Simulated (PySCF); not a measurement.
C2H10GeSi, singlet, geometry from GFN2-xTB; M062X/6-31G, IEF-PCM(acetonitrile) in PySCF.

Input for PySCF:
```python
from pyscf import gto, scf, dft, solvent

mol = gto.M(
    atom='''
Si    2.87917038   -0.35591965   -0.53568812
C     1.06604270    0.20316240   -0.65535764
C     0.19832672   -0.37826285    0.45773438
Ge   -1.68020026    0.21001359    0.30693960
H     3.64193693    0.24826569   -1.62856195
H     2.93433762   -1.81680384   -0.63007332
H     3.42507603    0.06958527    0.75540466
H     1.01172619    1.29425705   -0.61948776
H     0.65177143   -0.08988650   -1.62348385
H     0.23514976   -1.46908504    0.42870549
H     0.59065496   -0.07900537    1.43168675
H    -1.78603126    1.70203930    0.36408193
H    -2.55952631   -0.33978099    1.38782790
H    -2.27328868   -0.20654239   -1.00279405
''',
    basis='6-31g',
    verbose=3,
)

mf = dft.RKS(mol)
mf.xc = 'm062x'
mf = mf.PCM()
mf.with_solvent.method = 'IEF-PCM'
mf.with_solvent.eps = 35.688
mf.with_solvent.vdw_scale = 1.0
mf.kernel()
mf.analyze()
```

Predict the main parts of the log of this PySCF run.


```
WARN: PCM is an experimental feature. It is still in testing.
Features and APIs may be changed in the future.

converged SCF energy = -2448.20245307936
**** MO energy ****
MO #1   energy= -400.910763734962  occ= 2
MO #2   energy= -66.9857803428168  occ= 2
MO #3   energy= -50.4689778122268  occ= 2
MO #4   energy= -44.9976694128197  occ= 2
MO #5   energy= -44.9976378520732  occ= 2
MO #6   energy= -44.9974370304593  occ= 2
MO #7   energy= -10.5244326426508  occ= 2
MO #8   energy= -10.5210431163359  occ= 2
MO #9   energy= -6.45658131715205  occ= 2
MO #10  energy= -5.54246518511727  occ= 2
MO #11  energy= -4.62012790033998  occ= 2
MO #12  energy= -4.62000586851604  occ= 2
MO #13  energy= -4.61879399471379  occ= 2
MO #14  energy= -3.84958852622224  occ= 2
MO #15  energy= -3.8495105528215   occ= 2
MO #16  energy= -3.84866357919929  occ= 2
MO #17  energy= -1.33828769501615  occ= 2
MO #18  energy= -1.33826795388153  occ= 2
MO #19  energy= -1.33640973834068  occ= 2
MO #20  energy= -1.33459050678338  occ= 2
MO #21  energy= -1.33452739146987  occ= 2
MO #22  energy= -0.839806916555591 occ= 2
MO #23  energy= -0.691046146848385 occ= 2
MO #24  energy= -0.599132069450287 occ= 2
MO #25  energy= -0.591060874451952 occ= 2
MO #26  energy= -0.507258351787579 occ= 2
MO #27  energy= -0.432820606157572 occ= 2
MO #28  energy= -0.418859758087712 occ= 2
MO #29  energy= -0.411253480345458 occ= 2
MO #30  energy= -0.383114041298091 occ= 2
MO #31  energy= -0.380009182530623 occ= 2
MO #32  energy= -0.374466044859701 occ= 2
MO #33  energy= -0.373027903283551 occ= 2
MO #34  energy= -0.308399945234124 occ= 2
MO #35  energy= 0.0706833224747045 occ= 0
MO #36  energy= 0.0828422028899651 occ= 0
MO #37  energy= 0.115642326731428  occ= 0
MO #38  energy= 0.123014047801898  occ= 0
MO #39  energy= 0.126192123707911  occ= 0
MO #40  energy= 0.132373240446306  occ= 0
MO #41  energy= 0.1508431963358    occ= 0
MO #42  energy= 0.187105069661838  occ= 0
 ** Mulliken atomic charges  **
charge of    0Si =      0.37390
charge of    1C =     -0.39083
charge of    2C =     -0.39289
charge of    3Ge =      0.43740
charge of    4H =     -0.06977
charge of    5H =     -0.07077
charge of    6H =     -0.07076
charge of    7H =      0.11558
charge of    8H =      0.11554
charge of    9H =      0.11561
charge of   10H =      0.11570
charge of   11H =     -0.09366
charge of   12H =     -0.09137
charge of   13H =     -0.09369
Dipole moment(X, Y, Z, Debye):  0.27044, -0.10299,  0.05451
```
